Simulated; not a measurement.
C$_{2}$H$_{8}$OSi$_{2}$ (`O[SiH2]/C=C/[SiH3]`). Charge 0, multiplicity 1.

```xyz
13

O     1.288    1.974   -1.388
Si    0.120    2.106   -0.232
C    -0.413    0.429    0.377
C     0.024   -0.716   -0.160
Si   -0.492   -2.404    0.435
H     2.177    1.767   -1.097
H    -1.014    2.815   -0.873
H     0.603    2.906    0.930
H    -1.113    0.379    1.213
H     0.718   -0.653   -1.000
H     0.693   -3.192    0.871
H    -1.162   -3.164   -0.655
H    -1.429   -2.247    1.579
```

Task: List the harmonic frequencies (cm⁻¹, unscaled) at PBE0-D4/def2-TZVP. (Estimate.)

Result: The calculation gave: 81, 109, 122, 154, 199, 220, 381, 518, 586, 634, 715, 726, 775, 824, 843, 888, 914, 935, 944, 952, 961, 1053, 1187, 1314, 1633, 2192, 2214, 2217, 2229, 2236, 3106, 3115, 3929.

Task: Is this a minimum?

Result: Yes, all 33 modes are real.

Task: Give the ideal-gas thermochemistry at 298.15 K and 1 bar (rigid rotor, harmonic oscillator; point group C1, symmetry number 1).

Result: Zero-point energy 232.7 kJ/mol; H(298) − E = 257.2 kJ/mol; entropy 373.0 J/(mol·K), of which translation 166.8, rotation 116.2, vibration 90.0; G(298) − E = 146.0 kJ/mol. Modes under 100 cm⁻¹ are hindered rotations or soft bends, so the harmonic entropy is rough.

Task: And at 400, 500, 600, 800 and 1000 K?

Result: 
```tsv
T (K)	H − E (kJ/mol)	S (J/mol/K)	G − E (kJ/mol)
400	271.9	415.3	105.8
500	289.0	453.2	62.4
600	308.0	487.8	15.3
800	350.5	548.9	-88.6
1000	397.6	601.3	-203.7
```

Wall times of runs on this molecule (13 atoms): PBE0-D4/def2-TZVP relaxation, 27 s; PBE0-D4/def2-TZVP vibrational analysis, 2.9 min. They ran on 4 threads (processor not recorded). The program was a development build.
